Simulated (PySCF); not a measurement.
## Dipole polarisabilities along the noble gases, charge +2

Calculated with PySCF 2.14 for the ground configurations, without spin-orbit coupling: coupled response for Hartree-Fock and DFT. Mean α in bohr³, C₆ of like pairs in atomic units.

```
                                                        species   α UHF   α PBE  α PBE0  C₆ UHF  C₆ PBE  C₆ PBE0
              Ne²⁺ [He] 2s2 2p4 (aug-cc-pV5Z, non-relativistic)  0.8306  0.8717  0.8566   1.034   1.108    1.082
          Ar²⁺ [Ne] 3s2 3p4 (aug-cc-pV(5+d)Z, non-relativistic)   4.802   4.836   4.804   16.83   16.98    16.83
     Kr²⁺ [Ar] 3d10 4s2 4p4 (aug-cc-pV5Z-PP with ECP10MDF, ECP)   7.422   7.565   7.484   36.38   37.24    36.74
     Xe²⁺ [Kr] 4d10 5s2 5p4 (aug-cc-pV5Z-PP with ECP28MDF, ECP)   12.80     n/a   12.76   90.56     n/a    90.13
Rn²⁺ [Xe] 4f14 5d10 6s2 6p4 (aug-cc-pV5Z-PP with ECP60MDF, ECP)   15.23   15.51   15.32   129.0   131.7    129.8
```
